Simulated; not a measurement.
The numbers below are computed, except where a source is named.
The lawrencium ion Lr2+ inside a hard spherical wall (all orbitals vanish at R), configuration held at [Rn] 5f14 7s1 and not refilled when levels cross. Code: a radial shooting solver on a logarithmic mesh with Libxc functionals. Model: scalar-relativistic Kohn-Sham, PBEsol, spin-polarised, spherical densities, finite nucleus; open shells are filled with parallel spins first (spin-orbit coupling, left out, can overturn this in heavy ions); Fermi nuclear charge, rms radius 5.95 fm (estimated from 0.836 A^(1/3) + 0.57 fm). Eigenvalues in eV for spin up, with the zero of energy where the potential of the charges vanishes at infinity; a dash marks a level that is unbound or too diffuse for the functional's potential to be trusted. A positive occupied level is held by the wall or, in an anion where self-interaction has pushed it up, behind a barrier. The pressure on the wall is -dE/dV.

\begin{tabular}{lrrrrrrrrr}
R (bohr) & E (hartree) & kinetic (hartree) & e(6s) & e(6p) & e(5f) & e(7s) & e(6d, empty) & e(7p, empty) & pressure (GPa) \\ \hline
free & -37482.7653 & 46586.477 & -87.306 & -46.381 & -28.312 & -18.677 & -15.889 & -11.843 & 0 \\
20 & -37482.7653 & 46586.477 & -87.306 & -46.381 & -28.312 & -18.677 & -15.889 & -11.843 & < 0.0001 \\
15 & -37482.7653 & 46586.477 & -87.306 & -46.381 & -28.312 & -18.677 & -15.889 & -11.843 & < 0.0001 \\
10 & -37482.7653 & 46586.478 & -87.305 & -46.380 & -28.312 & -18.676 & -15.889 & -11.834 & 0.000286 \\
7 & -37482.7636 & 46586.499 & -87.247 & -46.325 & -28.254 & -18.601 & -15.827 & -11.397 & 0.134 \\
6 & -37482.7566 & 46586.566 & -87.090 & -46.178 & -28.098 & -18.334 & -15.639 & -10.445 & 0.903 \\
5 & -37482.7236 & 46586.807 & -86.639 & -45.764 & -27.644 & -17.245 & -14.985 & -7.612 & 6.03 \\
4 & -37482.5628 & 46587.778 & -85.315 & -44.553 & -26.264 & -12.838 & -12.637 & 1.254 & 48.9 \\
3.5 & -37482.2845 & 46589.360 & -83.621 & -42.925 & -24.416 & -6.559 & -9.447 & 12.057 & 167 \\
2 & -37469.4892 & 46648.411 & -46.929 & 3.137 & 15.614 & 134.94 & 62.019 & 197.68 & 21000 \\
\end{tabular}

Timing: 10 timed runs behind this needed 0.3 to 0.37 s of wall time each (median 0.35 s), on one thread (processor not recorded).
